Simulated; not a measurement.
Computed order of ionisation of hassium. At each step one electron was removed from each of the four highest sub-shells of the ion before, moves of one valence electron (up to charge 6) and the configuration listed by NIST were tried, and the lowest configuration was kept. Method: Dirac Kohn-Sham, PBE, spin-unpolarised, spherical densities, finite nucleus; Fermi nuclear charge, rms radius of each element as measured or else 0.836 A^(1/3) + 0.57 fm; computed with a radial shooting solver on a logarithmic mesh with Libxc functionals. Sub-shells are occupied by j as written (lower j first in brackets).

species         lowest configuration found  NIST configuration  margin to the next tried (eV)  IE (eV)  NIST IE (eV)    kind
Hs28+    [Xe] 4f14 5d10 5f(5/2: 2, 7/2: 0)                   -                          4.223   728.21             -
Hs29+    [Xe] 4f14 5d10 5f(5/2: 1, 7/2: 0)                   -                         181.81   764.27             -
Hs30+                       [Xe] 4f14 5d10                same                         182.68   984.37           984  theory
Hs31+         [Xe] 4f14 5d(3/2: 4, 5/2: 5)                same                         30.316   1023.1          1020  theory
Hs32+         [Xe] 4f14 5d(3/2: 4, 5/2: 4)                same                         30.840   1062.3          1060  theory
Hs33+         [Xe] 4f14 5d(3/2: 4, 5/2: 3)                same                         31.369   1101.7          1101  theory
Hs34+         [Xe] 4f14 5d(3/2: 4, 5/2: 2)                same                         31.902   1141.5          1140  theory
Hs35+         [Xe] 4f14 5d(3/2: 4, 5/2: 1)                same                         32.441   1181.7          1180  theory
Hs36+         [Xe] 4f14 5d(3/2: 4, 5/2: 0)                same                         32.985   1255.6          1253  theory
Hs37+         [Xe] 4f14 5d(3/2: 3, 5/2: 0)                same                         152.87   1297.5          1294  theory
Hs38+         [Xe] 4f14 5d(3/2: 2, 5/2: 0)                same                         153.33   1339.8          1338  theory
Hs39+         [Xe] 4f14 5d(3/2: 1, 5/2: 0)                same                         153.77   1382.3          1379  theory

Reference values: NIST Atomic Spectra Database (exp. = measured, semi-emp. = semi-empirical, theory = theoretical value adopted there). Spin polarisation and multiplet splitting are left out, so open shells lie too high by an amount that depends on their filling.

Beside tabulated values, note that spin-unpolarised runs miss the spin-polarisation part of the exchange energy of open shells.

Cost: 13 timed runs behind this took 0.14 to 0.18 s of wall time each (median 0.15 s), on one thread (processor not recorded).
